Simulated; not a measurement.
A nudged elastic band was laid between two geometries of ClFGeH2 (5 atoms, charge 0, multiplicity 1).

These are results of an electronic-structure code, RKS B3LYP-D4/def2-SVP, not measurements.

```json
{
  "movable images": "7",
  "climbing image": "yes",
  "spring": "5.0 eV/Å²",
  "optimiser": "quadratic models (default)",
  "start path": "through a guess of the saddle point",
  "force threshold": "0.05 eV/Å",
  "iteration limit": "60",
  "end points": "relaxed"
}
```

First end point:

```xyz
5
Properties=species:S:1:pos:R:3
Ge 0.335 -0.055 0.089
Cl 0.686 -0.003 2.218
H 1.677 0.046 -0.645
F -0.573 1.377 -0.308
H -0.555 -1.258 -0.244
```

Last end point:

```xyz
5
Properties=species:S:1:pos:R:3
Ge -0.274 -0.320 -0.861
Cl 1.500 -0.209 1.429
H 2.457 0.440 0.848
F -0.920 1.297 -0.521
H -1.194 -1.102 0.215
```

Q: Which bonds break or form, and what moves?

A: Bonds broken: Ge1–Cl2, Ge1–H3. Bonds formed: Cl2–H3. ClFGeH2 becomes ClH + FGeH.

Q: What energy profile does the band end with?

A: It converged. The highest image is number 4 of 0 to 8, 52.1 kcal/mol above the first end and 15.6 kcal/mol above the last; the last end lies 36.5 kcal/mol above the first. A vibrational analysis at the climbing image gives one clearly imaginary mode, 952i cm⁻¹: a first-order saddle point. The orbitals stay closed-shell, which can raise the energy where a bond breaks towards radicals; this wasn't checked here.

| image | path coordinate (Å) | energy (kcal/mol) | Ge1–Cl2 (Å) | Ge1–H3 (Å) | Cl2–H3 (Å) |
| --- | --- | --- | --- | --- | --- |
| 0 | 0.00 | 0.0 | 2.16 | 1.53 | 3.03 |
| 1 | 0.34 | 3.9 | 2.17 | 1.52 | 2.72 |
| 2 | 0.68 | 18.1 | 2.22 | 1.51 | 2.35 |
| 3 | 1.03 | 41.0 | 2.37 | 1.53 | 2.00 |
| 4 | 1.37 | 52.1 | 2.55 | 1.65 | 1.67 |
| 5 | 1.78 | 43.0 | 2.80 | 2.05 | 1.35 |
| 6 | 2.19 | 39.1 | 2.94 | 2.56 | 1.30 |
| 7 | 2.61 | 37.0 | 2.90 | 3.02 | 1.29 |
| 8 | 3.02 | 36.5 | 2.90 | 3.31 | 1.29 |

Q: What is the geometry of the highest image?

A: 
```xyz
5
Properties=species:S:1:pos:R:3
Ge 0.230 -0.060 -0.435
Cl 1.226 -0.056 1.913
H 1.696 0.087 0.312
F -0.792 1.360 -0.426
H -0.791 -1.224 -0.253
```

Q: What are the harmonic wavenumbers there?

A: 952i, 134, 290, 558, 588, 705, 771, 1610, 2040 cm⁻¹.

The run took 2.9 min on 1 thread of Arm Neoverse V2, on a shared host, peak memory 0.15 GiB.
